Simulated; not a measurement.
Results at the PBE0-D4/def2-TZVP geometry: LUMO energy (B3LYP/def2-TZVPP) -1.47 eV; LUMO energy (PBE0/def2-TZVPP) -1.21 eV; size of the dipole moment (B3LYP/def2-TZVPP) 0.75 D.

Each molecule was computed in one conformer, which needn't be the lowest.

(1) Which molecule gave them?
A. `CC=C=C=CC`
B. `COc1cccc(C(=O)O)c1`
C. `CCOC(=O)C(=O)OCC`
D. `O=BOB=O`

Results:

(1) C. The others give `COc1cccc(C(=O)O)c1`: -1.63, -1.44, 2.66; `CC=C=C=CC`: -1.25, -1.07, 0.43; `O=BOB=O`: -1.59, -1.25, 1.24.

B3LYP here is the variant with VWN-RPA as its local correlation; programs differ in this.

Wall times of runs on species here: PBE0-D4/def2-TZVP relaxation (4 runs), 10 to 98 s each. They ran on 2 to 4 threads of AMD EPYC 7R13 or Arm Neoverse V2, plus one NVIDIA H100 GPU for 3 of the runs. Shared hosts and GPUs; development build.
